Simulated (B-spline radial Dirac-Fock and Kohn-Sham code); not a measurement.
## Radiative decay of the M3 hole in Pa⁷⁺

System: the Pa⁷⁺ ion, configuration [Xe] 4f14 5d10 6s2 6p4.

The run's input, task.json:

```json
{"items": [{
  "Z": 91,
  "q": 7,
  "cfg": [[1, 0, 2], [2, 0, 2], [2, 1, 6], [3, 0, 2], [3, 1, 6], [3, 2, 10], [4, 0, 2], [4, 1, 6], [4, 2, 10], [4, 3, 14], [5, 0, 2], [5, 1, 6], [5, 2, 10], [6, 0, 2], [6, 1, 4]],
  "A": 231,
  "rrms": 5.6995,
  "do": ["binding", "quiet", "decay"],
  "holes": ["K", "L1", "L2", "L3", "M1", "M2", "M3", "M4", "M5", "N1", "N2", "N3", "N4", "N5", "N6", "N7"]
}]}
```

Run with: `python xray_run.py task.json out`

The computed values come from a radial finite-basis atomic code: one-electron (LDA, Dirac) transition rates at Dirac-Fock energies.

| line | multipole | energy (eV) | rate (s⁻¹) | share (%) |
| --- | --- | --- | --- | --- |
| M3-M4 | E1 | 570.3 | 2.40e+11 | 0.120 |
| M3-M5 | E1 | 737.4 | 4.97e+12 | 2.49 |
| M3-N1 | E1 | 2789.5 | 3.02e+13 | 15.1 |
| M3-N2 | E2 | 2952.1 | 1.01e+11 | 0.0505 |
| M3-N3 | E2 | 3169.4 | 8.49e+10 | 0.0425 |
| M3-N4 | E1 | 3429.8 | 1.46e+13 | 7.32 |
| Mγ (M3-N5) | E1 | 3469.8 | 1.10e+14 | 55.2 |
| M3-N6 | E2 | 3814.0 | 2.58e+11 | 0.129 |
| M3-N7 | E2 | 3823.9 | 1.53e+12 | 0.768 |
| M3-O1 | E1 | 3870.5 | 7.65e+12 | 3.83 |
| M3-O4 | E1 | 4085.5 | 3.21e+12 | 1.61 |
| M3-O5 | E1 | 4093.1 | 2.48e+13 | 12.4 |
| M3-P1 | E1 | 4147.8 | 1.87e+12 | 0.936 |

The listed lines hold 100.0 % of the radiative rate. The radiative width is 0.131 eV in the length form and 0.131 eV in the velocity form; the two differ because the transition energies are not eigenvalue differences of the potential that gave the orbitals.
